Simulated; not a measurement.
Relaxation of Al(Me)3(OH2) (multiplicity 5). Method: B3LYP (VWN5)/def2-TZVP, unrestricted.

Input:
```yaml
crystal:
  periodic: [false, false, false]
  atoms:
    - { symbol: Al, position_ang: [0.1231, -0.0726, -0.1387] }
    - { symbol: C, position_ang: [1.1175, 1.3822, -0.9405] }
    - { symbol: H, position_ang: [1.795, 0.9809, -1.7049] }
    - { symbol: H, position_ang: [1.7506, 1.9874, -0.2918] }
    - { symbol: H, position_ang: [0.4852, 2.1238, -1.4874] }
    - { symbol: C, position_ang: [1.1226, -1.1502, 1.3395] }
    - { symbol: H, position_ang: [1.4223, -0.5648, 2.1916] }
    - { symbol: H, position_ang: [1.9946, -1.5878, 0.9513] }
    - { symbol: H, position_ang: [0.4888, -1.9187, 1.814] }
    - { symbol: C, position_ang: [-1.339, -1.0339, -1.1402] }
    - { symbol: H, position_ang: [-1.9442, -0.4001, -1.7232] }
    - { symbol: H, position_ang: [-2.0342, -1.645, -0.5433] }
    - { symbol: H, position_ang: [-0.9202, -1.7444, -1.8482] }
    - { symbol: O, position_ang: [-1.1511, 0.9384, 1.045] }
    - { symbol: H, position_ang: [-2.0877, 0.9998, 0.9158] }
    - { symbol: H, position_ang: [-0.8231, 1.705, 1.561] }
basis:
  gaussian: { orbitals: def2-TZVP }
hamiltonian:
  xc: b3lyp5
magnetization:
  spin_polarized: true
  initial_magnetization: 4
relax:
  f_tol: 0.004
  max_steps: 150
  escape_saddle: false
```

Output:

```
[...]
the calculation of the forces begins
reference -11926.96345493 eV, -438.3078225825 hartree; 27, 23 occupied and 200, 204 virtual orbitals, 1434 factors
relax step 147: F+E_penalty+E_count = -11926.96307489 eV  Δ(F+E_penalty+E_count) = +9.655e-4 eV  max|allowed force component| = 4.511e-1 eV/Å  Δτ_max = 0.1891 Å  (34 SCF iters, rejected (line search))
these checks for a lower state are left out or cut short: starts, cluster_reference, orbital_swaps, neighbouring_geometries, increment
integrals: 0.14 GiB planned
1434 factors; their error is unknown
mean field: 1.67 GiB planned
mean field -11926.96734616 eV, -438.3079655826 hartree, gradient 5.8e-5 eV, S^2 6.009168; 0 other end points of the search recorded, 0 dependent functions left out
the calculation of the forces begins
reference -11926.96772527 eV, -438.3079795146 hartree; 27, 23 occupied and 200, 204 virtual orbitals, 1434 factors
relax step 148: F+E_penalty+E_count = -11926.96734616 eV  Δ(F+E_penalty+E_count) = -3.306e-3 eV  max|allowed force component| = 2.232e-1 eV/Å  Δτ_max = 0.0925 Å  (35 SCF iters, accepted)
these checks for a lower state are left out or cut short: starts, cluster_reference, orbital_swaps, neighbouring_geometries, increment
integrals: 0.14 GiB planned
1434 factors; their error is unknown
mean field: 1.68 GiB planned
mean field -11926.97294782 eV, -438.3081714399 hartree, gradient 5.8e-5 eV, S^2 6.009161; 0 other end points of the search recorded, 0 dependent functions left out
the calculation of the forces begins
reference -11926.97332694 eV, -438.3081853721 hartree; 27, 23 occupied and 200, 204 virtual orbitals, 1434 factors
relax step 149: F+E_penalty+E_count = -11926.97294782 eV  Δ(F+E_penalty+E_count) = -5.602e-3 eV  max|allowed force component| = 1.882e-1 eV/Å  Δτ_max = 0.0958 Å  (34 SCF iters, accepted)
these checks for a lower state are left out or cut short: starts, cluster_reference, orbital_swaps, neighbouring_geometries, increment
integrals: 0.14 GiB planned
1434 factors; their error is unknown
mean field: 1.69 GiB planned
mean field evaluation 1120: about -11926.9770 eV, gradient 3.5e-1 eV
mean field -11926.97751109 eV, -438.3083391370 hartree, gradient 5.3e-5 eV, S^2 6.008971; 0 other end points of the search recorded, 0 dependent functions left out
the calculation of the forces begins
reference -11926.97788932 eV, -438.3083530366 hartree; 27, 23 occupied and 200, 204 virtual orbitals, 1434 factors
relax step 150: F+E_penalty+E_count = -11926.97751109 eV  Δ(F+E_penalty+E_count) = -4.563e-3 eV  max|allowed force component| = 2.130e-1 eV/Å  Δτ_max = 0.1467 Å  (35 SCF iters, accepted)
Unfinished report: …
this run last wrote the structure of step 150 to last_step.txt
Error: geometry relaxation did not converge after 150 steps: max|allowed force component| = 2.13e-1 eV/Å (threshold 4.0e-3). Raise `relax.max_steps` over both its present limit and 150, loosen `relax.f_tol`, or start from a geometry closer to equilibrium. Where this run's directory can be resumed (`checkpoint.write`), a resume goes on for up to `relax.max_steps` more
```

Convergence was not reached. Cause: geometry relaxation did not converge after 150 steps: max|allowed force component| = 2.13e-1 eV/Å (threshold 4.0e-3). Raise `relax.max_steps` over both its present limit and 150, loosen `relax.f_tol`, or start from a geometry closer to equilibrium. The quintet is a highly excited state of this closed-shell molecule and does not hold together: two of the three methyl groups leave the aluminium during the relaxation, so the last steps and their energies belong to loosely associated fragments, not to the intact adduct.
